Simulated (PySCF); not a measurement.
PySCF job for Zn(SeH)(SiH3) (H₄SeSiZn), SMILES [SiH3][Zn][SeH], M06-2X/def2-TZVPD. The structure is a stationary point at B3LYP-D3(BJ)/def2-SVP. The structure was generated by enumeration; whether it is a known compound was not checked. Other conformers were not sampled.

```python
import numpy as np
from pyscf import gto, scf, dft, lo
from pyscf.data import radii
from pyscf.prop.polarizability import rks as pol

mol = gto.M(
    atom='''
    Zn   -0.16967503   -0.29677625    0.33742188
    Se    0.58238395    1.15042200   -1.32098812
    H     1.95622651    1.05500014   -0.78258805
    Si   -0.94942916   -1.77898435    2.02445231
    H    -1.85978824   -2.82066380    1.45626762
    H    -1.70507945   -1.05114579    3.09005715
    H     0.18984609   -2.48847019    2.68487102
    ''',
    basis='def2-TZVPD',
    charge=0,
    spin=0,
    max_memory=1600,
    verbose=4,
)
mf = dft.RKS(mol, xc='m06-2x').density_fit(auxbasis='def2-universal-jkfit')
mf.grids.level = 4
mf.conv_tol = 1e-10
mf.max_cycle = 100
mf.kernel()
mf.analyze()

# [left out here: the lines that compute and print the populations, bond orders and multipoles]
```

It prints:

```
PySCF version 2.14.0

[INPUT] verbose = 4
[INPUT] num. atoms = 7
[INPUT] num. electrons = 82
[INPUT] charge = 0
[INPUT] spin (= nelec alpha-beta = 2S) = 0
[INPUT] symmetry False subgroup None
[INPUT] Mole.unit = angstrom
[INPUT] Symbol           X                Y                Z      unit          X                Y                Z       unit  Magmom
[INPUT]  1 Zn    -0.169675030000  -0.296776250000   0.337421880000 AA   -0.320639336877  -0.560825832775   0.637634941636 Bohr   0.0
[INPUT]  2 Se     0.582383950000   1.150422000000  -1.320988120000 AA    1.100546164842   2.173982507674  -2.496305760604 Bohr   0.0
[INPUT]  3 H      1.956226510000   1.055000140000  -0.782588050000 AA    3.696732341514   1.993661325978  -1.478877082857 Bohr   0.0
[INPUT]  4 Si    -0.949429160000  -1.778984350000   2.024452310000 AA   -1.794161087076  -3.361793201387   3.825660418143 Bohr   0.0
[INPUT]  5 H     -1.859788240000  -2.820663800000   1.456267620000 AA   -3.514490423287  -5.330282071475   2.751946965872 Bohr   0.0
[INPUT]  6 H     -1.705079450000  -1.051145790000   3.090057150000 AA   -3.222133181124  -1.986377660090   5.839361722754 Bohr   0.0
[INPUT]  7 H      0.189846090000  -2.488470190000   2.684871020000 AA    0.358757115920  -4.702527128244   5.073670907582 Bohr   0.0

nuclear repulsion = 438.992330790149
number of shells = 71
number of NR pGTOs = 323
number of NR cGTOs = 187
basis = def2-TZVPD
ecp = {}


[settings echo left out]
init E= -4471.52283998924
  HOMO = -0.269617365591923  LUMO = -0.0331718616353758  gap/eV = 6.43401
cycle= 1 E= -4472.80972199134  delta_E= -1.29  |g|= 0.569  |ddm|= 2.11
  HOMO = -0.266759801450673  LUMO = -0.0607492552630458  gap/eV = 5.60583
cycle= 2 E= -4472.79147029842  delta_E= 0.0183  |g|= 0.883  |ddm|= 0.771
  HOMO = -0.286779843177198  LUMO = -0.0379900515668297  gap/eV = 6.76992
cycle= 3 E= -4472.85774931281  delta_E= -0.0663  |g|= 0.0567  |ddm|= 0.33
  HOMO = -0.296125554248835  LUMO = -0.0298506700596013  gap/eV = 7.24571
[...]
MO #123 energy= 1.26319911456371   occ= 0
MO #124 energy= 1.27321871437892   occ= 0
MO #125 energy= 1.2857197104469    occ= 0
MO #126 energy= 1.30534730746445   occ= 0
MO #127 energy= 1.31591952051022   occ= 0
MO #128 energy= 1.3395224483977    occ= 0
MO #129 energy= 1.35780162224635   occ= 0
MO #130 energy= 1.36180180555295   occ= 0
MO #131 energy= 1.3762085982119    occ= 0
MO #132 energy= 1.39247808461282   occ= 0
MO #133 energy= 1.42553656823109   occ= 0
MO #134 energy= 1.43369864808839   occ= 0
MO #135 energy= 1.49600536240944   occ= 0
MO #136 energy= 1.53587477956141   occ= 0
MO #137 energy= 1.54656578049397   occ= 0
MO #138 energy= 1.55281039126763   occ= 0
MO #139 energy= 1.5849932216488    occ= 0
MO #140 energy= 1.62594056276427   occ= 0
MO #141 energy= 1.66758002337294   occ= 0
MO #142 energy= 1.69022574165991   occ= 0
MO #143 energy= 1.72925426171361   occ= 0
MO #144 energy= 1.77955439587106   occ= 0
MO #145 energy= 1.91735661769434   occ= 0
MO #146 energy= 1.91848977417308   occ= 0
MO #147 energy= 1.94667299830535   occ= 0
MO #148 energy= 1.95790359376885   occ= 0
MO #149 energy= 1.98845716610697   occ= 0
MO #150 energy= 1.999656217951     occ= 0
MO #151 energy= 2.00912391202158   occ= 0
MO #152 energy= 2.02087051544493   occ= 0
MO #153 energy= 2.14735650056896   occ= 0
MO #154 energy= 2.39710606370833   occ= 0
MO #155 energy= 2.47380953225109   occ= 0
MO #156 energy= 2.47531567188708   occ= 0
MO #157 energy= 2.50522925985175   occ= 0
MO #158 energy= 2.50578509458049   occ= 0
MO #159 energy= 2.55585126661862   occ= 0
MO #160 energy= 2.76206033162424   occ= 0
MO #161 energy= 2.84375102124486   occ= 0
MO #162 energy= 2.90580227182185   occ= 0
MO #163 energy= 2.95054879173725   occ= 0
MO #164 energy= 2.95562482763841   occ= 0
MO #165 energy= 3.64994091011912   occ= 0
MO #166 energy= 3.69796304078607   occ= 0
MO #167 energy= 3.70720224029918   occ= 0
MO #168 energy= 3.70876237791395   occ= 0
MO #169 energy= 3.85477743472285   occ= 0
MO #170 energy= 4.29227500950218   occ= 0
MO #171 energy= 4.89837687394499   occ= 0
MO #172 energy= 4.91437398736588   occ= 0
MO #173 energy= 5.01075057649989   occ= 0
MO #174 energy= 5.02309783654263   occ= 0
MO #175 energy= 5.3829081986418    occ= 0
MO #176 energy= 6.3645190326114    occ= 0
MO #177 energy= 6.36551511374791   occ= 0
MO #178 energy= 6.42925806459297   occ= 0
MO #179 energy= 6.6112062520107    occ= 0
MO #180 energy= 6.61122851541871   occ= 0
MO #181 energy= 6.61559963826935   occ= 0
MO #182 energy= 6.61590571702134   occ= 0
MO #183 energy= 6.62682262315198   occ= 0
MO #184 energy= 6.62728496157646   occ= 0
MO #185 energy= 6.68856629286685   occ= 0
MO #186 energy= 6.97290023359087   occ= 0
MO #187 energy= 10.6218985659769   occ= 0
 ** Mulliken pop on meta-lowdin orthogonal AOs  **
 ** Mulliken pop  **
pop of  0 Zn 1s           1.99998
pop of  0 Zn 2s           1.99971
pop of  0 Zn 3s           1.99891
pop of  0 Zn 4s           0.93732
pop of  0 Zn 5s           0.00549
pop of  0 Zn 6s           0.00207
pop of  0 Zn 2px          1.99997
pop of  0 Zn 2py          1.99997
pop of  0 Zn 2pz          1.99997
pop of  0 Zn 3px          1.99992
pop of  0 Zn 3py          1.99993
pop of  0 Zn 3pz          1.99993
pop of  0 Zn 4px          0.00402
pop of  0 Zn 4py          0.01924
pop of  0 Zn 4pz          0.01730
pop of  0 Zn 5px          0.00385
pop of  0 Zn 5py          0.00926
pop of  0 Zn 5pz          0.01106
pop of  0 Zn 6px          0.00068
pop of  0 Zn 6py          0.00077
pop of  0 Zn 6pz          0.00067
pop of  0 Zn 7px          0.00028
pop of  0 Zn 7py          0.00027
pop of  0 Zn 7pz          0.00027
pop of  0 Zn 3dxy         1.99603
pop of  0 Zn 3dyz         1.98703
pop of  0 Zn 3dz^2        1.99625
pop of  0 Zn 3dxz         1.99480
pop of  0 Zn 3dx2-y2      1.99709
pop of  0 Zn 4dxy         0.00024
pop of  0 Zn 4dyz         0.00082
pop of  0 Zn 4dz^2        0.00075
pop of  0 Zn 4dxz         0.00031
pop of  0 Zn 4dx2-y2      0.00051
pop of  0 Zn 5dxy         0.00064
pop of  0 Zn 5dyz         0.00088
pop of  0 Zn 5dz^2        0.00113
pop of  0 Zn 5dxz         0.00072
pop of  0 Zn 5dx2-y2      0.00099
pop of  0 Zn 6dxy         0.00020
pop of  0 Zn 6dyz         0.00026
pop of  0 Zn 6dz^2        0.00046
pop of  0 Zn 6dxz         0.00026
pop of  0 Zn 6dx2-y2      0.00045
pop of  0 Zn 4f-3         0.00000
pop of  0 Zn 4f-2         0.00000
pop of  0 Zn 4f-1         0.00000
pop of  0 Zn 4f+0         0.00000
pop of  0 Zn 4f+1         0.00000
pop of  0 Zn 4f+2         0.00000
pop of  0 Zn 4f+3         0.00000
pop of  1 Se 1s           1.99997
pop of  1 Se 2s           1.99957
pop of  1 Se 3s           1.99840
pop of  1 Se 4s           1.81701
pop of  1 Se 5s           0.00744
pop of  1 Se 6s           0.00243
pop of  1 Se 7s           0.00104
pop of  1 Se 2px          1.99998
pop of  1 Se 2py          1.99998
pop of  1 Se 2pz          1.99998
pop of  1 Se 3px          1.99985
pop of  1 Se 3py          1.99988
pop of  1 Se 3pz          1.99987
pop of  1 Se 4px          1.20738
pop of  1 Se 4py          1.84121
pop of  1 Se 4pz          1.74040
pop of  1 Se 5px          0.00564
pop of  1 Se 5py          0.00355
pop of  1 Se 5pz          0.00247
pop of  1 Se 6px          0.00053
pop of  1 Se 6py          0.00176
pop of  1 Se 6pz          0.00222
pop of  1 Se 7px          0.00014
pop of  1 Se 7py          0.00015
pop of  1 Se 7pz          0.00015
pop of  1 Se 3dxy         1.99997
pop of  1 Se 3dyz         1.99997
pop of  1 Se 3dz^2        1.99997
pop of  1 Se 3dxz         1.99996
pop of  1 Se 3dx2-y2      1.99995
pop of  1 Se 4dxy         0.00182
pop of  1 Se 4dyz         0.00940
pop of  1 Se 4dz^2        0.00680
pop of  1 Se 4dxz         0.00604
pop of  1 Se 4dx2-y2      0.00533
pop of  1 Se 5dxy         0.00013
pop of  1 Se 5dyz         0.00088
pop of  1 Se 5dz^2        0.00187
pop of  1 Se 5dxz         0.00038
pop of  1 Se 5dx2-y2      0.00106
pop of  1 Se 6dxy         0.00016
pop of  1 Se 6dyz         0.00081
pop of  1 Se 6dz^2        0.00051
pop of  1 Se 6dxz         0.00025
pop of  1 Se 6dx2-y2      0.00035
pop of  1 Se 7dxy         0.00013
pop of  1 Se 7dyz         0.00066
pop of  1 Se 7dz^2        0.00013
pop of  1 Se 7dxz         0.00020
pop of  1 Se 7dx2-y2      0.00013
pop of  1 Se 4f-3         0.00014
pop of  1 Se 4f-2         0.00035
pop of  1 Se 4f-1         0.00060
pop of  1 Se 4f+0         0.00029
pop of  1 Se 4f+1         0.00004
pop of  1 Se 4f+2         0.00048
pop of  1 Se 4f+3         0.00030
pop of  2 H 1s            0.92496
pop of  2 H 2s            0.00536
pop of  2 H 3s            0.00057
pop of  2 H 2px           0.00297
pop of  2 H 2py           0.00210
pop of  2 H 2pz           0.00174
pop of  2 H 3px           0.00103
pop of  2 H 3py           0.00081
pop of  2 H 3pz           0.00098
pop of  3 Si 1s           1.99999
pop of  3 Si 2s           1.99969
pop of  3 Si 3s           1.21695
pop of  3 Si 4s           0.00632
pop of  3 Si 5s           0.00161
pop of  3 Si 6s           0.00100
pop of  3 Si 2px          1.99993
pop of  3 Si 2py          1.99993
pop of  3 Si 2pz          1.99993
pop of  3 Si 3px          0.89359
pop of  3 Si 3py          0.98304
pop of  3 Si 3pz          1.01815
pop of  3 Si 4px          0.00510
pop of  3 Si 4py          0.00490
pop of  3 Si 4pz          0.00436
pop of  3 Si 5px          0.00047
pop of  3 Si 5py          0.00074
pop of  3 Si 5pz          0.00085
pop of  3 Si 6px          0.00002
pop of  3 Si 6py          0.00002
pop of  3 Si 6pz          0.00002
pop of  3 Si 3dxy         0.00855
pop of  3 Si 3dyz         0.01442
pop of  3 Si 3dz^2        0.00264
pop of  3 Si 3dxz         0.00789
pop of  3 Si 3dx2-y2      0.00289
pop of  3 Si 4dxy         0.00166
pop of  3 Si 4dyz         0.00101
pop of  3 Si 4dz^2        0.00133
pop of  3 Si 4dxz         0.00148
pop of  3 Si 4dx2-y2      0.00058
pop of  3 Si 5dxy         0.00052
pop of  3 Si 5dyz         0.00110
pop of  3 Si 5dz^2        0.00046
pop of  3 Si 5dxz         0.00061
pop of  3 Si 5dx2-y2      0.00029
pop of  3 Si 4f-3         0.00013
pop of  3 Si 4f-2         0.00123
pop of  3 Si 4f-1         0.00049
pop of  3 Si 4f+0         0.00011
pop of  3 Si 4f+1         0.00014
pop of  3 Si 4f+2         0.00026
pop of  3 Si 4f+3         0.00011
pop of  4 H 1s            1.06242
pop of  4 H 2s            0.00265
pop of  4 H 3s            0.00050
pop of  4 H 2px           0.00149
pop of  4 H 2py           0.00183
pop of  4 H 2pz           0.00064
pop of  4 H 3px           0.00064
pop of  4 H 3py           0.00054
pop of  4 H 3pz           0.00055
pop of  5 H 1s            1.06272
pop of  5 H 2s            0.00266
pop of  5 H 3s            0.00053
pop of  5 H 2px           0.00117
pop of  5 H 2py           0.00092
pop of  5 H 2pz           0.00190
pop of  5 H 3px           0.00065
pop of  5 H 3py           0.00059
pop of  5 H 3pz           0.00052
pop of  6 H 1s            1.06257
pop of  6 H 2s            0.00262
pop of  6 H 3s            0.00048
pop of  6 H 2px           0.00186
pop of  6 H 2py           0.00109
pop of  6 H 2pz           0.00099
pop of  6 H 3px           0.00069
pop of  6 H 3py           0.00053
pop of  6 H 3pz           0.00049
 [note: PySCF takes these on meta-Lowdin orbitals]
 ** Mulliken atomic charges  **
charge of    0Zn =      1.00932
charge of    1Se =     -0.67007
charge of    2H =      0.05947
charge of    3Si =     -0.18449
charge of    4H =     -0.07127
charge of    5H =     -0.07165
charge of    6H =     -0.07131
Dipole moment(X, Y, Z, Debye): -0.01029, -0.73415,  0.96217
Mulliken charges [ 0.4708 -0.4647  0.1426  0.0575 -0.0688 -0.0681 -0.0692] spin [0. 0. 0. 0. 0. 0. 0.]
lowdin charges [ 0.3396  0.1408 -0.2974  0.3057 -0.1629 -0.1629 -0.1629] spin [0. 0. 0. 0. 0. 0. 0.]
meta_lowdin charges [ 1.0093 -0.6701  0.0595 -0.1845 -0.0713 -0.0716 -0.0713] spin [0. 0. 0. 0. 0. 0. 0.]
IAO charges [ 1.1036 -0.7118  0.0499 -0.1406 -0.1002 -0.1006 -0.1002] spin [0. 0. 0. 0. 0. 0. 0.]
bond order Zn1-Se2: Mayer 0.975, Wiberg (Lowdin) 1.420
bond order Zn1-H3: Mayer 0.035, Wiberg (Lowdin) 0.203
bond order Se2-H3: Mayer 0.947, Wiberg (Lowdin) 1.581
bond order Zn1-Si4: Mayer 0.920, Wiberg (Lowdin) 0.891
bond order Se2-Si4: Mayer 0.071, Wiberg (Lowdin) 0.201
bond order Zn1-H5: Mayer 0.018, Wiberg (Lowdin) 0.125
bond order Si4-H5: Mayer 0.961, Wiberg (Lowdin) 1.027
bond order Zn1-H6: Mayer 0.018, Wiberg (Lowdin) 0.124
bond order Si4-H6: Mayer 0.962, Wiberg (Lowdin) 1.027
bond order H5-H6: Mayer 0.009, Wiberg (Lowdin) 0.137
bond order Zn1-H7: Mayer 0.018, Wiberg (Lowdin) 0.126
bond order Si4-H7: Mayer 0.961, Wiberg (Lowdin) 1.026
bond order H5-H7: Mayer 0.008, Wiberg (Lowdin) 0.137
bond order H6-H7: Mayer 0.008, Wiberg (Lowdin) 0.137
dipole / D [-0.0103 -0.7342  0.9622] traceless quadrupole (Buckingham) / D A [[ 6.8051 -1.552   3.6709]
 [-1.552  -2.8463  4.9092]
 [ 3.6709  4.9092 -3.9587]]
ESP charges [ 0.4964 -0.3926  0.0952 -0.2193  0.0158  0.0078 -0.0033]
Isotropic polarizability 92.3806300437
Polarizability anisotropy 19.2472878252
 [note: both in bohr^3. This printed anisotropy uses only the diagonal elements (xx 80.0, yy 95.7, zz 101.5), so it depends on the orientation. The off-diagonal elements are large here (xy 12.8, xz -14.6, yz -24.9), and the true, rotation-invariant anisotropy is much larger]
```

The run converged.

Cost: very roughly 4 core-minutes.
